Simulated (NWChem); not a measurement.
```tsv
	SMILES	formula	geometry optimised at
A	[I][GaH][I]	GaHI2	PBE0/def2-SVP
B	[OH][Nb]([OH])([F])=[S]	NbH2SO2F	PBE0/def2-SVP
C	BrBF	BHBrF	PBE0/def2-SVP
D	FC=C=CF	C3H2F2	PBE0/def2-SVP
```

Task: Rank by dipole moment, lowest first, as NWChem gives it at TPSSh/def2-SVP; def2 core potentials past Kr. Flexible species stand in one conformer each, which need not be the lowest.

Result: C (0.59 D), A (0.93 D), D (1.55 D), B (2.55 D)
